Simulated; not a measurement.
Ideal-gas functions of FH4OSi2, SMILES `O[SiH](F)[SiH2]` radical at 500 K and 1 bar, from a frequency run at PBE0-D4/def2-TZVP.

Molar mass 95.2 g/mol, point group C1 (symmetry number 1), electronic degeneracy 2, moments of inertia 78.349, 172.635, 224.493 u Å². Harmonic wavenumbers (cm⁻¹, unscaled): 80, 153, 205, 271, 324, 412, 464, 515, 771, 819, 834, 888, 923, 946, 2203, 2227, 2258, 3920.

Use S(trans) = R[1.5 ln M + 2.5 ln T − 1.1517]; rotational temperatures θ = 24.2544 K / I; S(rot) = R[ln(√π/σ · √(T³/θAθBθC)) + 1.5]; for each mode x = 1.438777 ν̃/T, S = R[x/(eˣ − 1) − ln(1 − e⁻ˣ)] and H = RT x/(eˣ − 1); 1 cm⁻¹ = 0.0119627 kJ/mol; R = 8.31446 J/(mol·K).

By hand: the entropy, in J/(mol·K).

Translation 176.4. Rotation: θ = 0.3096, 0.1405, 0.108 K, giving 117.0. Vibration, mode by mode: 20.54, 15.20, 12.82, 10.59, 9.19, 7.37, 6.50, 5.77, 3.21, 2.88, 2.78, 2.46, 2.27, 2.16, 0.11, 0.10, 0.09, 0.00, in all 104.1. Electronic 5.8. Sum 403.3 J/(mol·K).

By hand: H − E and G − E in kJ/mol, counted from the electronic energy.

Zero-point energy ½ × 18213 × 0.0119627 = 108.9; thermal vibration 27.1; translation, rotation and pV give 4 RT = 16.6. H − E = 152.6 kJ/mol, and G − E = 152.6 − 500 × 403.3/1000 = -49.0 kJ/mol.

Vibration gives 26 % of the entropy, 20.5 J/(mol·K) of it from the mode under 150 cm⁻¹: soft modes count most, and the harmonic formula is weakest for them. The sum counts one conformer and one mirror image; others add a mixing term.

Wall-clock times of runs on this molecule (8 atoms): PBE0-D4/def2-TZVP relaxation, 40 s; PBE0-D4/def2-TZVP vibrational analysis, 83 s. They ran on 4 threads of Arm Neoverse V1. The hosts were shared, so the times are rough. The program was a development build.
